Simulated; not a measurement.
Reactions of CH$_{4}$BN (`BN=C`).

Calculated with an electronic-structure code (gas phase, PBE0-D4/def2-TZVP geometries, no zero-point term in ΔE). CBS: MP2 limit from def2 TZ/QZ plus the TZ coupled-cluster correction, frozen cores. This one scheme is used for every species. Functionals use def2-TZVPP. For Ge, Se outer-core shells are correlated without core-valence functions, which leaves a few kJ/mol of doubt a bond. Scalar relativity is left out up to krypton. One conformer a species, not always the lowest.

```tsv
reaction	ωB97X-V (kJ/mol)	CCSD(T)/CBS(def2) (kJ/mol)
`BN=C` + `C#C[SeH]` → `C=NB[SeH]` + `C#C`	-94	-101
`BN=C` + `[CH2]1[NH][AlH]1` → `B[N]1[CH2][AlH]1` + `C=N`	-21	-22
`BN=C` + `[SiH3][GeH3]` → `B[SiH2][GeH3]` + `C=N`	134	131
`BN=C` + `B[N]([GeH3])CF` → `C=NBF` + `B[N](C)[GeH3]`	-167	-175
`BN=C` + `CC#CC[SiH3]` → `C=NBC[SiH3]` + `C#CC`	-30	-34
`BN=C` + `C=C1O[SiH2]1` → `B/C=C1\O[SiH2]1` + `C=N`	77	77
`BN=C` + `CB(O)C=O` → `BB(C)O` + `C=NC=O`	144	152
`BN=C` + `C[SiH]([SiH3])BN` → `C=NB[SiH3]` + `C[SiH2]BN`	13	12
`BN=C` + H₂S → `BS` + `C=N`	20	18
`BN=C` + `C[Si](O)(O)O` → `BO[Si](C)(O)O` + `C=N`	-18	-19
```

Largest T1 diagnostic: 0.017, for `C=NB[SiH3]`.

Wall-clock times of runs on species here: PBE0-D4/def2-TZVP vibrational analysis (24 runs), 2.9 s to 3.7 min each. They ran on 2 to 4 threads of various AMD EPYC, Arm Neoverse and Intel Xeon processors (where recorded), plus one NVIDIA H100 GPU for one of the runs. Some shared hosts and GPUs; development build.
